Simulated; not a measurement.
Results of a calculation; reference values are marked as such.
Species: Dy3+. Configuration: [Kr] 4d10 4f9 5s2 5p5 5d1 (not the ground configuration). Level of theory: scalar-relativistic Kohn-Sham, PBEsol, spin-polarised, spherical densities, finite nucleus; open shells are filled with parallel spins first (spin-orbit coupling, left out, can overturn this in heavy ions); Fermi nuclear charge, rms radius 5.2218 fm (a radial shooting solver on a logarithmic mesh with Libxc functionals).

Normalised radial functions P(r) = r R(r), r in bohr:

r         5s down   4f up
0.00324    0.1114  0.0000
0.003742   0.1215  0.0000
0.004322   0.1316  0.0000
0.004991   0.1414  0.0000
0.00581    0.1510  0.0000
0.00671    0.1586  0.0000
0.007749   0.1642  0.0000
0.00895    0.1669  0.0000
0.01034    0.1656  0.0000
0.01194    0.1593  0.0001
0.01379    0.1467  0.0001
0.01592    0.1267  0.0002
0.01839    0.0983  0.0004
0.0214     0.0587  0.0006
0.02472    0.0122  0.0010
0.02855   -0.0417  0.0017
0.03297   -0.1003  0.0029
0.03808   -0.1591  0.0047
0.04397   -0.2117  0.0076
0.05079   -0.2500  0.0121
0.05865   -0.2648  0.0192
0.06774   -0.2477  0.0300
0.07885   -0.1883  0.0471
0.09107   -0.0927  0.0710
0.1052     0.0334  0.1049
0.1215     0.1720  0.1517
0.1403     0.2960  0.2141
0.162      0.3728  0.2944
0.1871     0.3724  0.3935
0.2161     0.2777  0.5102
0.2495     0.0945  0.6400
0.2905    -0.1567  0.7825
0.3355    -0.3868  0.9110
0.3875    -0.5380  1.0198
0.4475    -0.5521  1.0957
0.5168    -0.4051  1.1289
0.5968    -0.1187  1.1161
0.6893     0.2453  1.0604
0.796      0.6051  0.9695
0.9193     0.8840  0.8541
1.07       1.0366  0.7181
1.236      1.0346  0.5864
1.427      0.9136  0.4601
1.648      0.7203  0.3456
1.904      0.5074  0.2472
2.199      0.3179  0.1669
2.539      0.1758  0.1054
2.932      0.0848  0.0616
3.387      0.0351  0.0329
3.943      0.0114  0.0152
4.553      0.0032  0.0064
5.259      0.0007  0.0023
6.073      0.0001  0.0007
7.014      0.0000  0.0002

5s down: eigenvalue -78.543 eV, 4 radial nodes at r = 0.0256, 0.101, 0.265, 0.627 bohr, <r> = 1.27 bohr, 90 % of the charge inside 1.83 bohr. 4f up: eigenvalue -39.253 eV, 0 radial nodes, <r> = 0.793 bohr, 90 % of the charge inside 1.35 bohr.

Run time: the calculation behind this took 0.35 s (wall time) on one thread of Arm Neoverse N1. The host was shared, so the time is rough.
